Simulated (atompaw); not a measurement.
PBEsol PAW (atompaw) dataset for Ba, scalar-relativistic all-electron reference.

atompaw 4.2.0.5 was run on this input:

```
Ba 56
GGA-PBESOL scalarrelativistic loggrid 2001 logderivrange -4 5 226
6 6 5 0 0 0
6 1 0
5 2 0
0 0 0
c
c
c
c
v
v
c
c
c
v
v
c
c
v
2
3.00 2.90 2.50 2.70
n
n
y
2.85
n
custom rrkj gramschmidtortho sinc
3 0.5 troulliermartins
3.00
2.30
3.00
3.00
3.00
3.00
PWSCFOUT
UPFDX 0.0125d0 UPFXMIN -7.d0 UPFZMESH 56.d0
END
```

Command:

```bash
atompaw < Ba.input > Ba.log
```

Output (summary file):

```
[... start of the log left out ...]
   Valence                  :     -429.57358211892381

 PAW parameters:
       lmax =            2
         rc =    3.0123612551233894
        irc =         1512
   rc_shape =    2.9130265075275181
    rc_vloc =    2.5134408893537197
    rc_core =    2.7058680122816385
   Vloc: Norm-conserving Troullier-Martins with l= 3;e=   5.0000E-01
   Projector type: RRKJ pseudization + Gram-Schmidt ortho.
   Sinc^2 compensation charge shape zeroed at   2.9130E+00

 Number of basis functions     6
 No.   n  nodes  l      Energy         Cp coeff         Occ
  1    5    4    0   -0.2477162E+01  0.1000000E+01  0.2000000E+01
  2    6    5    0   -0.2386382E+00  0.4189701E+00  0.2000000E+01
  3    5    3    1   -0.1377472E+01  0.1000000E+01  0.6000000E+01
  4    6    4    1   -0.9036000E-01  0.2222204E+00  0.0000000E+00
  5    5    2    2   -0.1490878E+00  0.1000000E+01  0.0000000E+00
  6  999    3    2    0.2850000E+01  0.2839176E+00  0.0000000E+00

 Eigenvalues of overlap operator (in the basis of projectors):
    1       -8.00575119E-01
    2       -6.11798691E-02
    3        2.55396229E+00
    4        7.01076622E+00
    5        1.70382415E+01
    6        1.88033720E+01

The overlap operator has at least one negative eigenvalue!
It might be not positive definite...
Program is stopping.
This probably means that your projectors are too similar
or that your PAW basis is incomplete.
Advice: try to change your input parameters (f.i. : reference energies).
```

The run stopped because the overlap operator built from these waves and projectors is not positive definite.

The run took about 11 s on one core of a shared server CPU.
